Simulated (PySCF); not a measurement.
An excited-state job on ethyldichloroborane (`CCB(Cl)Cl`).

Method: TDDFT CAM-B3LYP/def2-SVPD, vertical, gas phase, core orbitals frozen in the response (PySCF 2.14.0, density-fitted response routines). Geometry: GFN2-xTB. A driver script takes a list of jobs; this job's settings line and coordinates (Å) are shown.

Input:
```
{"job": {"kind": "uv", "xc": "CAM-B3LYP", "basis": "def2-SVPD", "nstates": 8, "ntriplets": 3}, "charge": 0, "multiplicity": 1}
C     -1.201647     0.212283    -0.287093
C      0.000089    -0.472823     0.369099
B      1.419444     0.149974     0.022248
Cl     1.587175     1.502474    -1.017166
Cl     2.847724    -0.538852     0.697433
H     -1.255058     1.256884     0.008205
H     -1.120003     0.171897    -1.369976
H     -2.125925    -0.278608     0.006921
H     -0.139344    -0.466673     1.454531
H     -0.003574    -1.531902     0.093270
```

Q: What does the run print?

A: 
```
coarse grid: 9608 points
cycle   1  E = -1024.0250859202  dE =  5.489e-01  |g| = 3.497e-01  |ddm| = 4.023e+00
cycle   2  E = -1024.0362112733  dE = -1.113e-02  |g| = 3.206e-01  |ddm| = 9.176e-01
cycle   3  E = -1024.0626621067  dE = -2.645e-02  |g| = 2.793e-02  |ddm| = 4.582e-01
cycle   4  E = -1024.0628756073  dE = -2.135e-04  |g| = 1.584e-02  |ddm| = 6.196e-02
cycle   5  E = -1024.0629452136  dE = -6.961e-05  |g| = 3.009e-03  |ddm| = 2.440e-02
cycle   6  E = -1024.0629479190  dE = -2.705e-06  |g| = 7.880e-04  |ddm| = 4.856e-03
final grid: 83976 points
cycle   7  E = -1024.1758521843  dE = -2.187e-05  |g| = 3.620e-03  |ddm| = 4.155e-02
cycle   8  E = -1024.1758528412  dE = -6.569e-07  |g| = 3.254e-03  |ddm| = 9.287e-03
cycle   9  E = -1024.1758555104  dE = -2.669e-06  |g| = 2.071e-04  |ddm| = 4.042e-03
cycle  10  E = -1024.1758555209  dE = -1.047e-08  |g| = 9.432e-05  |ddm| = 4.208e-04
cycle  11  E = -1024.1758555234  dE = -2.501e-09  |g| = 2.503e-05  |ddm| = 1.624e-04
cycle  12  E = -1024.1758555236  dE = -1.742e-10  |g| = 4.131e-06  |ddm| = 3.947e-05
converged SCF energy = -1024.1758555236

Static polarisability (au): isotropic 64.576, principal 50.966 67.754 75.008

Singlet excitations
state   eV       nm        f      main configurations
  1   6.1306    202.2   0.00031   H->L 0.92
  2   6.2997    196.8   0.00002   H-1->L 0.93
  3   7.3718    168.2   0.13765   H-2->L 0.94
  4   8.0030    154.9   0.00230   H-4->L 0.93
  5   8.0105    154.8   0.06988   H-3->L 0.86
  6   8.1306    152.5   0.10326   H->L+1 0.84
  7   8.2526    150.2   0.03970   H-1->L+1 0.90
  8   8.3416    148.6   0.00000   H-5->L 0.93

Triplet excitations (Tamm-Dancoff, eV): 5.7346 6.1171 6.3912
```

The SCF starts on a coarse grid where the log names one; the energy can jump when the final grid takes over, and dE then counts from the start density on the new grid. H and L stand for HOMO and LUMO; the number after each pair is its weight.

Q: Give S1 in cm⁻¹ and kJ/mol.

A: 6.1306 eV × 8065.54 = 49447 cm⁻¹; × 96.485 = 591.5 kJ/mol.

Q: Give the mean polarisability as a volume in Å³, and the ratio of the largest to the smallest principal value.

A: 64.576 au × 0.148185 = 9.57 Å³; 75.008/50.966 = 1.47.

In short: HOMO -10.27 eV, LUMO -0.07 eV; lowest singlet 6.13 eV; lowest triplet 5.73 eV (Tamm–Dancoff); mean polarisability 64.6 au.

Q: Estimate the wall time. Hardware: x86-64 server, one thread (shared host).

A: About 15 s.

One conformer stands for the species.
Labels such as C1 count atoms from 1, the log's own numbers from 0.

The TDDFT CAM-B3LYP/def2-SVPD run behind this (10 atoms in its input) took 15 s on one thread (processor not recorded).
